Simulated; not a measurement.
Reactions of BClFH2N, SMILES `NB(F)Cl`.

Computed with an electronic-structure code on PBE0-D4/def2-TZVP structures; ΔE is electronic, products minus reactants. CCSD(T)/CBS adds triple-zeta CCSD(T) − MP2 to the extrapolated MP2 energy (def2 sets, frozen cores). This one scheme is used for every species. Functionals use def2-TZVPP. Elements past krypton have def2 core potentials. For Ge, Te outer-core shells are correlated without core-valence functions, which leaves a few kJ/mol of doubt a bond. Scalar relativity is left out up to krypton. One conformer a species, not always the lowest.

| reaction | CCSD(T)/CBS(def2) (kJ/mol) |
| --- | --- |
| `NB(F)Cl` + `OC1(O)BC1` → `NBCl` + `OC1(O)CB1F` | ? |
| `NB(F)Cl` + `O[SiH2][GeH3]` → `O[SiH2]B(F)Cl` + `[NH2][GeH3]` | 156 |
| `NB(F)Cl` + `C[SiH3]` → `C[SiH2]B(N)F` + HCl | ? |
| `NB(F)Cl` + `CO[SiH](Cl)Cl` → `COB(N)F` + `Cl[SiH](Cl)Cl` | -17 |
| `NB(F)Cl` + `[CH3][GeH]([OH])[TeH]` → `NB(F)[TeH]` + `[CH3][GeH]([OH])[Cl]` | 32 |
| `NB(F)Cl` + `C[SiH2]O` → `C[SiH2]OB(N)F` + HCl | -44 |
| `NB(F)Cl` + CH₃SH → `CSB(F)Cl` + NH₃ | 45 |
| `NB(F)Cl` + H₂Te → `NB(F)[TeH]` + HCl | 42 |
| `NB(F)Cl` + `FB(S)O[SiH3]` → `NB(S)Cl` + `FB(F)O[SiH3]` | ? |
| `NB(F)Cl` + `BO` → `BOB(N)Cl` + H–F | 32 |

(1) Fill in the missing values. (Best estimate.)

Largest T1 diagnostic: 0.014, for `BO`.

## Answers

(1) Computed: `NB(F)Cl` + `OC1(O)BC1` → `NBCl` + `OC1(O)CB1F`: +14.6 kJ/mol; `NB(F)Cl` + `C[SiH3]` → `C[SiH2]B(N)F` + HCl: +104.5 kJ/mol; `NB(F)Cl` + `FB(S)O[SiH3]` → `NB(S)Cl` + `FB(F)O[SiH3]`: -6.3 kJ/mol.

Wall-clock times of runs on species here (2 to 13 atoms): PBE0-D4/def2-TZVPP single point (28 runs), 0.15 to 7 s each on 2 to 4 threads, plus one NVIDIA H100 GPU for one of the runs; PBE0-D4/def2-TZVP vibrational analysis (25 runs), 1.2 s to 3.5 min each on 2 to 4 threads. They ran on various AMD EPYC, Arm Neoverse and Intel Xeon processors (where recorded). Some hosts and some GPUs were shared, and the program was a development build.
